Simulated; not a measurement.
All-electron atom: Cd V in [Kr] 4d8. Method: scalar-relativistic Kohn-Sham, SCAN, spin-polarised, spherical densities, finite nucleus; open shells are filled with parallel spins first (spin-orbit coupling, left out, can overturn this in heavy ions); meta-GGA in the generalised Kohn-Sham scheme; Fermi nuclear charge, rms radius 4.6087 fm; computed with a radial shooting solver on a logarithmic mesh with Libxc functionals.

Normalised radial functions P(r) = r R(r), r in bohr:

```
   r/bohr * 4s down, o 4p down, + 4d up (the largest magnitude, 1.26, reaches the edge; | marks zero, & curves that meet)
 0.001362                             &*
 0.001547                             & *
 0.001759                             & *
 0.002015                             & *
  0.00229                             & *
 0.002603                             & *
 0.002982                             &  *
 0.003389                             &  *
 0.003852                             &  *
 0.004378                             &   *
 0.005016                             &   *
 0.005701                             &   *
 0.006479                             &    *
 0.007423                             +o   *
 0.008437                             +o   *
 0.009589                             +o    *
  0.01099                             +o    *
  0.01249                             +o    *
  0.01419                             + o   *
  0.01626                             + o   *
  0.01848                             +  o  *
    0.021                             +  o *
  0.02406                             +   o*
  0.02735                             +   *o
  0.03108                             + *  o
  0.03561                             |&    o
  0.04047                            *|+     o
    0.046                          *  |+      o
   0.0527                        *    | +      o
   0.0599                      *      | +      o
  0.06808                     *       |  +     o
  0.07737                    *        |   +    o
  0.08864                   *         |    +  o
   0.1007                    *        |     &
   0.1145                     *       |   o  +
   0.1312                        *    |o      +
   0.1491                          o *|        +
   0.1695                       o     |   *     +
   0.1942                   o         |       *  +
   0.2207                 o           |          +*
   0.2508               o             |          +   *
   0.2873                o            |        +     *
   0.3266                  o          |      +    *
   0.3712                      o      |   +  *
   0.4252                            &*
   0.4833                     *  +    |     o
   0.5493             *     +         |            o
   0.6293       *      +              |                  o
   0.7153   *       +                 |                       o
   0.8129  *     +                    |                        o
   0.9314    *  +                     |                        o
    1.059        &                    |                     o
    1.203         +   *               |                 o
    1.367            +    *           |             o
    1.567               +      *      |         o
     1.78                  +      *   |     o
    2.024                     +     * |   o
    2.318                        +   *| o
    2.635                          +  *o
    2.995                           + &
    3.431                            +&
      3.9                             &
```

4s down: eigenvalue -161.47 eV, 3 radial nodes at r = 0.0381, 0.152, 0.425 bohr, <r> = 0.873 bohr, 90 % of the charge inside 1.26 bohr. 4p down: eigenvalue -120.89 eV, 2 radial nodes at r = 0.136, 0.430 bohr, <r> = 0.944 bohr, 90 % of the charge inside 1.39 bohr. 4d up: eigenvalue -63.867 eV, 1 radial node at r = 0.415 bohr, <r> = 1.14 bohr, 90 % of the charge inside 1.75 bohr.

The run behind this took 0.19 s of wall time on one thread (processor not recorded).
